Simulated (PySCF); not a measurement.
Here is a job for PySCF.
```python
from pyscf import gto, scf, dft

mol = gto.Mole()
mol.atom = '''
    N    -0.000000   -0.000000   -1.042078
    P     0.000000    0.000000    0.486303
'''
mol.basis = '3-21g'
mol.charge = 0
mol.spin = 2
mol.verbose = 4
mol.build()

mf = dft.UKS(mol)
mf.xc = 'wb97x'
mf.kernel()
mf.analyze()
```

Question: What does this run give for the number of basis functions, <S^2>, total energy, HOMO energy, dipole moment, nuclear repulsion energy?

Answer: 
| Item | Value |
|---|---|
| number of basis functions | 22 |
| <S^2> | 2.036 |
| total energy | -393.8245 Eh |
| HOMO energy | -7.26 eV |
| dipole moment | 0.78 D |
| nuclear repulsion energy | 36.3546 Eh |

These values belong to a triplet (`mol.spin = 2`), an excited state of PN, whose ground state is a closed-shell singlet. The SCF solution isn't shown to be the lowest triplet either.
